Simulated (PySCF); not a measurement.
## `C=CCP1CCC(=O)CC1`, C$_{8}$H$_{13}$OP

Molfile (atoms numbered from 1):
```
C8H13OP
     RDKit          3D

 23 23  0  0  0  0  0  0  0  0999 V2000
    3.4739    0.7409    0.4946 C   0  0  0  0  0  0  0  0  0  0  0  0
    2.8873   -0.0954   -0.3426 C   0  0  0  0  0  0  0  0  0  0  0  0
    1.7164   -0.9490   -0.0002 C   0  0  0  0  0  0  0  0  0  0  0  0
    0.2089   -0.3928   -0.9594 P   0  0  0  0  0  0  0  0  0  0  0  0
   -0.2139    1.1119    0.0497 C   0  0  0  0  0  0  0  0  0  0  0  0
   -1.6788    1.4956   -0.1731 C   0  0  0  0  0  0  0  0  0  0  0  0
   -2.6053    0.4124    0.3332 C   0  0  0  0  0  0  0  0  0  0  0  0
   -3.3993    0.6012    1.2196 O   0  0  0  0  0  0  0  0  0  0  0  0
   -2.4504   -0.9311   -0.3448 C   0  0  0  0  0  0  0  0  0  0  0  0
   -1.0435   -1.4956   -0.1321 C   0  0  0  0  0  0  0  0  0  0  0  0
    3.1415    0.8518    1.5141 H   0  0  0  0  0  0  0  0  0  0  0  0
    4.3159    1.3438    0.2007 H   0  0  0  0  0  0  0  0  0  0  0  0
    3.2406   -0.1839   -1.3618 H   0  0  0  0  0  0  0  0  0  0  0  0
    1.5042   -0.9197    1.0719 H   0  0  0  0  0  0  0  0  0  0  0  0
    1.9058   -1.9841   -0.3007 H   0  0  0  0  0  0  0  0  0  0  0  0
   -0.0315    0.9184    1.1112 H   0  0  0  0  0  0  0  0  0  0  0  0
    0.4351    1.9341   -0.2627 H   0  0  0  0  0  0  0  0  0  0  0  0
   -1.9103    2.4256    0.3517 H   0  0  0  0  0  0  0  0  0  0  0  0
   -1.8587    1.6402   -1.2418 H   0  0  0  0  0  0  0  0  0  0  0  0
   -3.1980   -1.6158    0.0630 H   0  0  0  0  0  0  0  0  0  0  0  0
   -2.6339   -0.8067   -1.4154 H   0  0  0  0  0  0  0  0  0  0  0  0
   -0.9802   -2.4932   -0.5751 H   0  0  0  0  0  0  0  0  0  0  0  0
   -0.8305   -1.5815    0.9378 H   0  0  0  0  0  0  0  0  0  0  0  0
  1  2  2  0
  2  3  1  0
  3  4  1  0
  4  5  1  0
  5  6  1  0
  6  7  1  0
  7  8  2  0
  7  9  1  0
  9 10  1  0
 10  4  1  0
  1 11  1  0
  1 12  1  0
  2 13  1  0
  3 14  1  0
  3 15  1  0
  5 16  1  0
  5 17  1  0
  6 18  1  0
  6 19  1  0
  9 20  1  0
  9 21  1  0
 10 22  1  0
 10 23  1  0
M  END
```

Theory: GIAO B3LYP/pcSseg-1 magnetisability, rotational g tensor and spin-rotation constants, non-relativistic, gas phase (PySCF 2.14.0). Geometry: GFN2-xTB.

How diamagnetic is it, and how anisotropic?

Isotropic -1575 × 10⁻³⁰ J/T², or -94.9 × 10⁻⁶ cm³/mol; principal values -1774, -1620, -1331 × 10⁻³⁰ J/T², anisotropy 390 × 10⁻³⁰ J/T² (root of half the summed squared differences of the principal values). The susceptibility is in cgs units.

Split it along the inertial axes a, b, c into diamagnetic and paramagnetic parts about the centre of mass, with the quadrupole moment.


```
axis  χ (10⁻⁶ cm³/mol)  diamagnetic (10⁻⁶ cm³/mol)  paramagnetic (10⁻⁶ cm³/mol)  summed x² of all electrons (Å²)  quadrupole Θ (D Å)
   a             -98.2                      -658.2                        560.0                            418.1              -11.06
   b             -95.8                     -1979.1                       1883.3                            106.8               +8.59
   c             -90.5                     -2227.0                       2136.5                             48.4               +2.47
```
Anisotropies 2χaa − χbb − χcc = -10.0 and 2χbb − χaa − χcc = -2.9 × 10⁻⁶ cm³/mol. Θ is traceless in Buckingham's convention.

And the rotational g tensor?


| axis | rotational constant (GHz) | g | nuclear part | electronic part |
| --- | --- | --- | --- | --- |
| a | 2.4398 | -0.0281 | 0.6138 | -0.6419 |
| b | 0.6434 | -0.0116 | 0.5576 | -0.5693 |
| c | 0.5705 | -0.0108 | 0.5618 | -0.5726 |

Asymmetric top; isotopes 12C, 1H, 16O, 31P; no vibrational averaging.

Cost: the PySCF run behind this (23 atoms in its input) took 3.1 min of wall time on one thread of Intel Xeon at 2.5 GHz, with a peak memory of 1.1 GiB. The host was shared with other jobs.
